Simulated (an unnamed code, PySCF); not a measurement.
Atom: barium atom, Ba, net charge 0, singlet state.

Quantity: electron affinity (to the doublet state of charge -1; a negative value means that the extra electron is unbound and the number depends on the basis; each state is the SCF solution reached for its spin; the UHF <S^2> is 0.99 for the doublet (pure: 0.75); for the doublet the Hartree-Fock reference is unstable and T1 is 0.088; for the singlet the Hartree-Fock reference is unstable and T1 is 0.017), in eV. Conventions: valence correlation only, UHF/UKS for unpaired electrons, spin-orbit terms neglected. Frozen are the shells of the preceding noble gas and the d and f shells that filled before the atom's block. The outer core of K, Ca and their heavier congeners is not correlated, a term that matters for these elements. Past Kr the def2 sets carry scalar-relativistic core potentials. Anions need diffuse functions: plain sets have none, and the def2-D sets add few, on some elements no p functions. 

| level | program | electron affinity (eV) |
|---|---|---|
| RI-HF/def2-QZVPPD | unnamed code | -0.07 |
| SVWN5/def2-TZVPD | unnamed code | -0.01 |
| PBE0/def2-TZVPD | unnamed code | 0.06 |
| BHLYP/def2-TZVPD | unnamed code | -0.20 |
| M06-2X/def2-TZVPD | PySCF | -0.17 |
| wB97X-V/def2-TZVPD | unnamed code | -0.13 |
| wB97X/def2-TZVPD | unnamed code | -0.16 |
| B2PLYP/def2-TZVPD | unnamed code | -0.18 |
| CCSD(T)/def2-SVPD | unnamed code | 0.08 |

The unnamed code is a quantum-chemistry and plane-wave program.
